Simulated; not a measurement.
Results of a calculation; reference values are marked as such.
The tungsten ion W3+, 71 electrons, occupied as [Xe] 4f14 5d3 (the NIST ground configuration). Level of theory: scalar-relativistic Kohn-Sham, PBE, spin-polarised, spherical densities, finite nucleus; open shells are filled with parallel spins first (spin-orbit coupling, left out, can overturn this in heavy ions); Fermi nuclear charge, rms radius 5.3658 fm (a radial shooting solver on a logarithmic mesh with Libxc functionals).

Normalised radial functions P(r) = r R(r), r in bohr:

r	5d down
0.003005	0.0001
0.004072	0.0002
0.005475	0.0005
0.007361	0.0011
0.009897	0.0025
0.01341	0.0055
0.01803	0.0115
0.02425	0.0234
0.03286	0.0462
0.04418	0.0840
0.0594	0.1394
0.07986	0.2039
0.1082	0.2474
0.1455	0.2130
0.1956	0.0582
0.263	-0.1833
0.3565	-0.3652
0.4793	-0.2997
0.6444	0.0306
0.8663	0.4598
1.174	0.7690
1.579	0.8122
2.122	0.6363
2.876	0.3600
3.867	0.1387
5.199	0.0324
6.99	0.0039

5d down (empty): eigenvalue -29.650 eV, 2 radial nodes at r = 0.211, 0.630 bohr, <r> = 1.75 bohr, 90 % of the charge inside 2.67 bohr.

The calculation behind this took 0.35 s on one thread (processor not recorded).
